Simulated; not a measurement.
Born–Oppenheimer molecular dynamics of BClFH₂N (6 atoms, charge 0, multiplicity 1). It goes on from the last frame of an earlier run, with new velocities.

These are results of an electronic-structure code, RKS LDA/def2-SVP, not measurements.

```
ensemble        : NVT, Langevin thermostat
time step       : 0.25 fs
steps asked     : 250
set temperature : 300 K
friction        : 0.001 /fs
seed            : 67965
```

Frames 2.5 fs apart, positions in Å, forces in eV/Å.

Velocities at 30 fs (Å/ps):

```
B 1.33 3.15 -2.52
F 0.22 2.61 1.63
Cl -0.48 -2.16 -0.74
N -1.38 2.01 1.54
H 24.00 -1.18 11.87
H 10.45 -32.97 4.65
```

```xyz
6
Properties=species:S:1:pos:R:3:forces:R:3 time_fs=30 energy_less_start_eV=0.042 T=176
B -0.131 -0.113 -0.121 0.88 0.25 1.34
F -0.338 -0.122 1.206 -0.02 0.08 -0.65
Cl 1.417 0.525 -0.683 -0.12 -0.02 -0.04
N -1.060 -0.631 -0.980 1.35 0.55 -0.73
H -1.928 -0.949 -0.676 -2.25 -0.88 0.87
H -0.917 -0.682 -1.972 0.17 0.03 -0.79
6
Properties=species:S:1:pos:R:3:forces:R:3 time_fs=32.5 energy_less_start_eV=-0.012 T=252
B -0.126 -0.105 -0.123 0.59 0.09 1.46
F -0.338 -0.116 1.210 0.01 0.13 -0.83
Cl 1.415 0.519 -0.685 0.09 0.07 -0.09
N -1.060 -0.625 -0.978 0.00 -0.12 -0.87
H -1.934 -0.979 -0.622 -0.57 -0.28 0.14
H -0.887 -0.763 -1.980 -0.11 0.12 0.20
6
Properties=species:S:1:pos:R:3:forces:R:3 time_fs=35 energy_less_start_eV=0.077 T=147
B -0.117 -0.098 -0.117 -0.03 -0.26 1.01
F -0.336 -0.109 1.212 0.01 0.17 -0.72
Cl 1.414 0.512 -0.688 0.31 0.17 -0.14
N -1.061 -0.620 -0.981 -1.90 -1.15 0.12
H -1.974 -1.033 -0.558 1.91 0.80 -1.06
H -0.862 -0.836 -1.980 -0.31 0.27 0.79
6
Properties=species:S:1:pos:R:3:forces:R:3 time_fs=37.5 energy_less_start_eV=0.012 T=231
B -0.108 -0.092 -0.106 -0.69 -0.63 0.16
F -0.335 -0.103 1.212 0.00 0.20 -0.41
Cl 1.413 0.506 -0.691 0.48 0.24 -0.15
N -1.069 -0.621 -0.982 -0.32 -0.22 1.06
H -1.919 -1.048 -0.550 0.64 0.29 -0.55
H -0.852 -0.895 -1.939 -0.11 0.12 -0.10
6
Properties=species:S:1:pos:R:3:forces:R:3 time_fs=40 energy_less_start_eV=0.117 T=105
B -0.102 -0.090 -0.094 -0.99 -0.79 -0.68
F -0.335 -0.097 1.211 -0.03 0.21 0.01
Cl 1.413 0.500 -0.695 0.51 0.26 -0.12
N -1.078 -0.622 -0.980 2.92 1.66 0.30
H -1.837 -1.051 -0.564 -2.51 -1.37 1.13
H -0.846 -0.948 -1.904 0.11 0.03 -0.64
6
Properties=species:S:1:pos:R:3:forces:R:3 time_fs=42.5 energy_less_start_eV=0.042 T=187
B -0.102 -0.094 -0.086 -0.79 -0.69 -0.97
F -0.334 -0.090 1.210 -0.07 0.21 0.34
Cl 1.414 0.495 -0.699 0.45 0.23 -0.07
N -1.076 -0.617 -0.976 0.31 -0.31 0.78
H -1.865 -1.113 -0.533 0.13 0.20 -0.21
H -0.836 -0.996 -1.900 -0.02 0.37 0.14
6
Properties=species:S:1:pos:R:3:forces:R:3 time_fs=45 energy_less_start_eV=0.129 T=62
B -0.107 -0.102 -0.084 -0.32 -0.40 -0.80
F -0.333 -0.083 1.210 -0.10 0.19 0.45
Cl 1.415 0.490 -0.704 0.31 0.16 -0.02
N -1.071 -0.613 -0.969 -1.53 -1.74 1.04
H -1.895 -1.166 -0.509 1.69 1.29 -1.00
H -0.826 -1.020 -1.887 -0.05 0.50 0.33
6
Properties=species:S:1:pos:R:3:forces:R:3 time_fs=47.5 energy_less_start_eV=0.039 T=179
B -0.112 -0.113 -0.086 0.19 0.01 -0.39
F -0.332 -0.076 1.211 -0.08 0.14 0.36
Cl 1.417 0.486 -0.707 0.16 0.07 0.03
N -1.072 -0.616 -0.959 -0.34 -0.71 0.36
H -1.841 -1.152 -0.538 -0.08 0.21 0.02
H -0.819 -1.016 -1.859 0.15 0.27 -0.38
6
Properties=species:S:1:pos:R:3:forces:R:3 time_fs=50 energy_less_start_eV=0.119 T=71
B -0.116 -0.125 -0.089 0.64 0.41 0.16
F -0.333 -0.070 1.212 -0.05 0.08 0.18
Cl 1.419 0.482 -0.711 0.02 -0.01 0.06
N -1.073 -0.621 -0.948 1.70 0.69 -1.15
H -1.799 -1.131 -0.564 -2.46 -1.40 1.26
H -0.806 -0.998 -1.850 0.14 0.23 -0.50
6
Properties=species:S:1:pos:R:3:forces:R:3 time_fs=52.5 energy_less_start_eV=0.039 T=175
B -0.116 -0.135 -0.092 0.88 0.66 0.74
F -0.333 -0.064 1.214 0.01 0.04 0.02
Cl 1.421 0.478 -0.715 -0.04 -0.06 0.05
N -1.070 -0.624 -0.941 -1.21 -1.55 -0.61
H -1.869 -1.167 -0.535 0.59 0.58 -0.38
H -0.785 -0.966 -1.870 -0.23 0.32 0.17
6
Properties=species:S:1:pos:R:3:forces:R:3 time_fs=55 energy_less_start_eV=0.095 T=109
B -0.113 -0.143 -0.092 0.73 0.70 0.89
F -0.332 -0.058 1.215 0.06 0.00 -0.06
Cl 1.422 0.474 -0.719 -0.07 -0.09 0.05
N -1.070 -0.633 -0.936 -2.03 -1.94 -0.13
H -1.917 -1.175 -0.521 1.71 1.18 -0.98
H -0.775 -0.914 -1.883 -0.41 0.15 0.23
6
Properties=species:S:1:pos:R:3:forces:R:3 time_fs=57.5 energy_less_start_eV=0.003 T=223
B -0.105 -0.148 -0.088 0.20 0.50 0.49
F -0.330 -0.052 1.216 0.10 -0.03 -0.02
Cl 1.423 0.470 -0.723 -0.06 -0.10 0.04
N -1.077 -0.649 -0.931 0.82 0.06 -0.39
H -1.882 -1.121 -0.556 -0.70 -0.36 0.08
H -0.785 -0.851 -1.887 -0.36 -0.08 -0.21
```

Of the whole run (62 fs, mean temperature of the second half 164 K): The mean temperature of the second half is 45 % below the set value. A run of 0.062 ps of so small a system gives no equilibrium averages.

Run time: 3.4 min on 1 thread of Arm Neoverse V2, on a shared host, peak memory 0.11 GiB.
